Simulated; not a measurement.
The numbers below are computed, except where a source is named.
Species: the manganese ion Mn2+. Configuration: [Ar] 3d4 4p1 (not the ground configuration).

Level of theory: scalar-relativistic Kohn-Sham, BLYP, spin-polarised, spherical densities, finite nucleus; open shells are filled with parallel spins first; Fermi nuclear charge, rms radius 3.7057 fm (a radial shooting solver on a logarithmic mesh with Libxc functionals).

Energy parts (hartree):
part                       energy
total                 -1157.42389
kinetic                1170.32698
electron-nucleus      -2741.56112
Hartree                 465.49793
exchange-correlation    -51.68768

Orbitals (lengths in bohr, moments of r in powers of bohr; r(max) is where P^2 peaks; r(90%) holds 90 % of the orbital's charge):
| orbital | occ. | eigenvalue (hartree) | r(90%) | <r^2> | <1/r> | r(max) |
|---|---|---|---|---|---|---|
| 1s up | 1 | -237.3088 | 0.109 | 0.004988 | 24.93 | 0.03987 |
| 1s down | 1 | -237.3073 | 0.109 | 0.004988 | 24.93 | 0.03987 |
| 2s up | 1 | -28.33758 | 0.434 | 0.09244 | 5.298 | 0.2326 |
| 2s down | 1 | -28.26687 | 0.433 | 0.09211 | 5.308 | 0.2324 |
| 2p up | 3 | -24.15574 | 0.406 | 0.07529 | 5.199 | 0.1884 |
| 2p down | 3 | -24.10069 | 0.405 | 0.07494 | 5.207 | 0.1882 |
| 3s up | 1 | -4.15697 | 1.26 | 0.8195 | 1.678 | 0.7331 |
| 3s down | 1 | -3.98567 | 1.27 | 0.8284 | 1.668 | 0.7344 |
| 3p up | 3 | -3.00039 | 1.36 | 0.9274 | 1.547 | 0.7469 |
| 3p down | 3 | -2.83399 | 1.38 | 0.9447 | 1.534 | 0.7490 |
| 3d up | 4 | -1.20311 | 1.77 | 1.402 | 1.234 | 0.7369 |
| 3d down | 0 | -1.05075 | 1.87 | 1.531 | 1.201 | 0.7471 |
| 4p up | 1 | -0.61796 | 4.18 | 9.166 | 0.4592 | 2.493 |

The highest occupied level is 4p up at -16.816 eV. The configuration is held as typed, so some empty levels lie below it. Summed over all electrons, <r^2> = 22.68 bohr^2, which gives a Langevin (diamagnetic) susceptibility term of -18 x 10^-6 cm^3/mol. The electron density at the nucleus is 1.326e+04 e/bohr^3 (large components only).

Run time: the calculation behind this took 0.25 s on one thread (processor not recorded).
